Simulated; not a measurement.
All-electron atom: Cl4+ in [Ne] 3s2 3p1. All-electron calculation, Dirac Kohn-Sham, RPBE, spin-unpolarised, spherical densities, finite nucleus; open shells fill j = l - 1/2 first; Fermi nuclear charge, rms radius 3.3654 fm. Program: a radial shooting solver on a logarithmic mesh with Libxc functionals.

X-ray form factor f0, the Fourier transform of the density (f0(0) = 13):

sin(theta)/lambda (1/angstrom)  f0 (electrons)
0.05                                    12.849
0.1                                     12.425
0.15                                    11.797
0.2                                     11.058
0.25                                    10.293
0.3                                      9.566
0.4                                      8.334
0.5                                      7.382
0.6                                      6.592
0.8                                      5.194
1                                        3.981
1.25                                     2.856
1.5                                      2.152
2                                        1.501

The calculation behind this took 0.05 s (wall time) on one thread of Arm Neoverse V2. The host was shared with other jobs, which can slow a run.
